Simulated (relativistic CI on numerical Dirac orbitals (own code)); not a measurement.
## Calculated levels, Ts LIX

Calculated at this level of theory: Dirac-Coulomb-Breit CI, orbitals from a KLI potential per configuration, model QED (radiative potential, 1s self-energy scaled to tabulated hydrogen-like ionisation energies up to Z = 110 and extrapolated), unscaled Slater integrals (own radial code, finite nucleus).

Configuration list (outside the closed core [Ar] 3d10): 4s²4p⁶4d¹⁰4f¹³, 4s²4p⁶4d⁹4f¹⁴, 4s²4p⁶4d¹⁰4f¹²5s, 4s²4p⁶4d¹⁰4f¹¹5s², 4s²4p⁵4d¹⁰4f¹⁴, 4s²4p⁶4d¹⁰4f¹²5p, 4s²4p⁶4d¹⁰4f¹¹5s5p, 4s²4p⁶4d⁹4f¹³5s, 4s²4p⁶4d⁹4f¹²5s², 4s²4p⁶4d¹⁰4f¹²5d, 4s²4p⁶4d⁸4f¹⁴5s, 4s²4p⁶4d¹⁰4f¹¹5s5d, 4s²4p⁶4d¹⁰4f¹¹5p², 4s4p⁶4d¹⁰4f¹⁴, 4s²4p⁶4d⁹4f¹²5s5p, 4s²4p⁶4d⁹4f¹³5p, 4s²4p⁶4d¹⁰4f¹²5f, 4s²4p⁶4d⁸4f¹⁴5p, 4s²4p⁶4d¹⁰4f¹¹5p5d, 4s²4p⁶4d⁸4f¹³5s², 4s²4p⁶4d¹⁰4f¹²6s, 4s²4p⁶4d¹⁰4f¹²5g, 4s²4p⁶4d⁹4f¹²5p², 4s²4p⁵4d¹⁰4f¹²5s², 4s²4p⁶4d⁸4f¹⁴5d, 4s²4p⁶4d⁹4f¹³5d, 4s²4p⁶4d¹⁰4f¹¹5d², 4s²4p⁵4d⁹4f¹⁴5s, 4s²4p⁶4d¹⁰4f¹²6p, 4s²4p⁵4d¹⁰4f¹³5s, 4s²4p⁶4d¹⁰4f¹²6d, 4s²4p⁶4d⁹4f¹³6s, 4s²4p⁶4d¹⁰4f¹²7s, 4p⁶4d¹⁰4f¹⁴5s. Levels of other configurations are missing.

| No. | Configuration | Term | J | E (eV) | % | jj configuration (%) |
| --- | --- | --- | --- | --- | --- | --- |
| 41 | 4f¹²(3P)5p | ⁴P° | 3/2 | 653.05 | 25 | 4f5/2^5 4f7/2^7 5p1/2 (99) |
| 42 | 4f¹²(3P)5p | ²D° | 5/2 | 654.40 | 28 | 4f5/2^5 4f7/2^7 5p1/2 (98) |
| 43 | 4f¹²(1I)5p | ²K° | 13/2 | 654.65 | 66 | 4f5/2^5 4f7/2^7 5p1/2 (99) |
| 44 | 4f¹²(1I)5p | ²H° | 11/2 | 655.80 | 59 | 4f5/2^5 4f7/2^7 5p1/2 (99) |
| 45 | 4f¹²(3P)5p | ⁴P° | 1/2 | 657.68 | 51 | 4f5/2^5 4f7/2^7 5p1/2 (100) |
| 46 | 4f¹²(3P)5p | ⁴D° | 3/2 | 660.24 | 46 | 4f5/2^5 4f7/2^7 5p1/2 (100) |
| 47 | 4f¹²(3H)5p | ⁴I° | 9/2 | 691.44 | 51 | 4f5/2^4 4f7/2^8 5p1/2 (100) |
| 48 | 4f¹²(3H)5p | ²G° | 7/2 | 694.80 | 42 | 4f5/2^4 4f7/2^8 5p1/2 (100) |
| 49 | 4f¹²(1D)5p | ²F° | 5/2 | 699.73 | 44 | 4f5/2^4 4f7/2^8 5p1/2 (99) |
| 50 | 4f¹²(1D)5p | ²D° | 3/2 | 701.59 | 42 | 4f5/2^4 4f7/2^8 5p1/2 (99) |
| 51 | 4f¹²(1S)5p | ²P° | 1/2 | 718.83 | 63 | 4f5/2^4 4f7/2^8 5p1/2 (99) |
| 52 | 4s²4p⁶4d⁹4f¹⁴ | ²D | 3/2 | 734.55 | 100 | 4d3/2^3 4d5/2^6 (100) |
| 53 | 4s²4p⁶4d¹⁰4f¹¹5s² | ⁴I° | 15/2 | 952.79 | 72 | 4f7/2^5 (98) |
| 54 | 4s²4p⁶4d¹⁰4f¹¹5s² | ²G° | 9/2 | 959.09 | 47 | 4f7/2^5 (99) |
| 55 | 4s²4p⁶4d¹⁰4f¹¹5s² | ²H° | 11/2 | 962.00 | 49 | 4f7/2^5 (98) |
| 56 | 4s²4p⁶4d¹⁰4f¹¹5s² | ²P° | 3/2 | 963.34 | 39 | 4f7/2^5 (99) |
| 57 | 4s²4p⁶4d¹⁰4f¹¹5s² | ²D° | 5/2 | 971.86 | 58 | 4f7/2^5 (98) |
| 58 | 4s²4p⁶4d¹⁰4f¹¹5s² | ²F° | 7/2 | 976.72 | 51 | 4f7/2^5 (97) |
| 59 | 4f¹²(3H)5p | ²G° | 9/2 | 984.25 | 59 | 4f7/2^6 5p3/2 (95) |
| 60 | 4f¹²(3H)5p | ⁴I° | 15/2 | 984.79 | 91 | 4f7/2^6 5p3/2 (99) |
| 61 | 4f¹²(3H)5p | ²H° | 11/2 | 985.45 | 44 | 4f7/2^6 5p3/2 (97) |
| 62 | 4f¹²(1G)5p | ²G° | 9/2 | 987.57 | 43 | 4f7/2^6 5p3/2 (96) |
| 63 | 4f¹²(3F)5p | ²F° | 7/2 | 987.81 | 47 | 4f7/2^6 5p3/2 (96) |
| 64 | 4f¹²(3F)5p | ²D° | 5/2 | 988.39 | 40 | 4f7/2^6 5p3/2 (96) |
| 65 | 4f¹²(3H)5p | ⁴H° | 13/2 | 988.80 | 63 | 4f7/2^6 5p3/2 (97) |
| 66 | 4f¹²(3F)5p | ⁴G° | 11/2 | 991.27 | 49 | 4f7/2^6 5p3/2 (99) |
| 67 | 4f¹²(1D)5p | ²D° | 5/2 | 994.97 | 49 | 4f7/2^6 5p3/2 (95) |
| 68 | 4f¹²(1D)5p | ²P° | 3/2 | 996.90 | 45 | 4f7/2^6 5p3/2 (95) |
| 69 | 4s²4p⁶4d¹⁰4f¹¹5s² | ⁴I° | 13/2 | 999.99 | 90 | 4f5/2^5 4f7/2^6 (99) |
| 70 | 4f¹²(1D)5p | ²F° | 7/2 | 1000.34 | 50 | 4f7/2^6 5p3/2 (98) |
| 71 | 4f¹²(1D)5p | ²P° | 1/2 | 1000.49 | 60 | 4f7/2^6 5p3/2 (97) |
| 72 | 4s²4p⁶4d¹⁰4f¹¹5s² | ²H° | 9/2 | 1006.14 | 40 | 4f5/2^5 4f7/2^6 (99) |
| 73 | 4s²4p⁶4d¹⁰4f¹¹5s² | ²H° | 11/2 | 1007.69 | 40 | 4f5/2^5 4f7/2^6 (98) |
| 74 | 4s²4p⁶4d¹⁰4f¹¹5s² | ⁴F° | 7/2 | 1008.37 | 61 | 4f5/2^5 4f7/2^6 (99) |
| 75 | 4s²4p⁶4d¹⁰4f¹¹5s² | ²K° | 15/2 | 1008.89 | 49 | 4f5/2^5 4f7/2^6 (97) |
| 76 | 4s²4p⁶4d¹⁰4f¹¹5s² | ⁴S° | 3/2 | 1009.53 | 48 | 4f5/2^5 4f7/2^6 (99) |
| 77 | 4s²4p⁶4d¹⁰4f¹¹5s² | ⁴G° | 9/2 | 1012.52 | 68 | 4f5/2^5 4f7/2^6 (99) |
| 78 | 4s²4p⁶4d¹⁰4f¹¹5s² | ²D° | 5/2 | 1013.28 | 55 | 4f5/2^5 4f7/2^6 (98) |
| 79 | 4f¹²(1S)5p | ²P° | 3/2 | 1013.74 | 44 | 4f7/2^6 5p3/2 (96) |
| 80 | 4s²4p⁶4d¹⁰4f¹¹5s² | ²P° | 1/2 | 1015.42 | 75 | 4f5/2^5 4f7/2^6 (99) |
| 81 | 4s²4p⁶4d¹⁰4f¹¹5s² | ²I° | 13/2 | 1016.07 | 72 | 4f5/2^5 4f7/2^6 (99) |
| 82 | 4s²4p⁶4d¹⁰4f¹¹5s² | ²I° | 11/2 | 1017.02 | 46 | 4f5/2^5 4f7/2^6 (99) |
| 83 | 4s²4p⁶4d¹⁰4f¹¹5s² | ²L° | 17/2 | 1018.01 | 100 | 4f5/2^5 4f7/2^6 (100) |
| 84 | 4s²4p⁶4d¹⁰4f¹¹5s² | ⁴D° | 3/2 | 1018.90 | 43 | 4f5/2^5 4f7/2^6 (99) |
| 85 | 4s²4p⁶4d¹⁰4f¹¹5s² | ⁴D° | 7/2 | 1019.92 | 64 | 4f5/2^5 4f7/2^6 (97) |
| 86 | 4s²4p⁶4d¹⁰4f¹¹5s² | ²F° | 5/2 | 1019.93 | 37 | 4f5/2^5 4f7/2^6 (99) |
| 87 | 4s²4p⁶4d¹⁰4f¹¹5s² | ²H° | 9/2 | 1025.86 | 55 | 4f5/2^5 4f7/2^6 (97) |
| 88 | 4s²4p⁶4d⁹4f¹³5s | ⁴H° | 13/2 | 1027.37 | 94 | 4d5/2^5 4f7/2^7 5s (94) |
| 89 | 4s²4p⁶4d⁹4f¹³5s | ²H° | 11/2 | 1030.82 | 66 | 4d5/2^5 4f7/2^7 5s (96) |
| 90 | 4f¹²(3H)5p | ⁴G° | 7/2 | 1030.92 | 51 | 4f5/2^5 4f7/2^7 5p3/2 (87) |
| 91 | 4s²4p⁶4d⁹4f¹³5s | ⁴F° | 9/2 | 1031.37 | 56 | 4d5/2^5 4f7/2^7 5s (86) |
| 92 | 4s²4p⁶4d¹⁰4f¹¹5s² | ²G° | 7/2 | 1032.46 | 75 | 4f5/2^5 4f7/2^6 (96) |
| 93 | 4s²4p⁶4d⁹4f¹³5s | ²F° | 7/2 | 1033.30 | 32 | 4d5/2^5 4f7/2^7 5s (74) |
| 94 | 4f¹²(3H)5p | ⁴G° | 9/2 | 1033.60 | 38 | 4f5/2^5 4f7/2^7 5p3/2 (96) |
| 95 | 4f¹²(3H)5p | ⁴I° | 13/2 | 1033.67 | 67 | 4f5/2^5 4f7/2^7 5p3/2 (96) |
| 96 | 4f¹²(1G)5p | ²F° | 5/2 | 1035.93 | 36 | 4f5/2^5 4f7/2^7 5p3/2 (95) |
| 97 | 4f¹²(3H)5p | ⁴H° | 11/2 | 1036.50 | 40 | 4f5/2^5 4f7/2^7 5p3/2 (96) |
| 98 | 4f¹²(3F)5p | ²F° | 7/2 | 1036.59 | 36 | 4f5/2^5 4f7/2^7 5p3/2 (95) |
| 99 | 4f¹²(3F)5p | ⁴D° | 5/2 | 1037.02 | 49 | 4f5/2^5 4f7/2^7 5p3/2 (98) |
| 100 | 4f¹²(3H)5p | ²I° | 11/2 | 1037.53 | 33 | 4f5/2^5 4f7/2^7 5p3/2 (99) |
| 101 | 4f¹²(1G)5p | ²G° | 9/2 | 1037.80 | 30 | 4f5/2^5 4f7/2^7 5p3/2 (93) |
| 102 | 4f¹²(3F)5p | ⁴F° | 7/2 | 1038.00 | 46 | 4f5/2^5 4f7/2^7 5p3/2 (87) |
| 103 | 4f¹²(3F)5p | ²D° | 3/2 | 1038.25 | 48 | 4f5/2^5 4f7/2^7 5p3/2 (94) |
| 104 | 4f¹²(3F)5p | ⁴G° | 9/2 | 1040.86 | 56 | 4f5/2^5 4f7/2^7 5p3/2 (96) |
| 105 | 4f¹²(1I)5p | ²H° | 9/2 | 1043.00 | 78 | 4f5/2^5 4f7/2^7 5p3/2 (96) |
| 106 | 4f¹²(3P)5p | ⁴P° | 5/2 | 1043.53 | 22 | 4f5/2^5 4f7/2^7 5p3/2 (56) |
| 107 | 4s²4p⁶4d⁹4f¹³5s | ²D° | 3/2 | 1043.99 | 44 | 4d5/2^5 4f7/2^7 5s (73) |
| 108 | 4s²4p⁶4d⁹4f¹³5s | ²D° | 5/2 | 1044.40 | 30 | 4d5/2^5 4f7/2^7 5s (49) |
| 109 | 4f¹²(3P)5p | ²P° | 1/2 | 1045.00 | 50 | 4f5/2^5 4f7/2^7 5p3/2 (93) |
| 110 | 4f¹²(1I)5p | ²K° | 15/2 | 1045.07 | 91 | 4f5/2^5 4f7/2^7 5p3/2 (99) |

Energies count from the lowest computed level; ° marks odd parity. Percentages are summed over parent terms; the parents shown are those of the largest component, closed shells are left out there. Filled j subshells are mostly left out of the jj labels.

The mean weight of the leading LS term, summed over parents, in these 70 levels is 53 %, and that of the leading jj configuration (from the same eigenvectors) 95 %, so jj coupling describes them better and the LS labels are nominal.

At this charge energies of transitions that change n are usually good to better than 1 %, and those within a shell (Δn = 0) to a few per cent.

LS names give the leading component of a level, which can be under half, so a name can repeat, a term be missing and a line seem to break the LS rules.

Timing: the calculation behind this needed 16 s of wall time on one thread (processor not recorded).
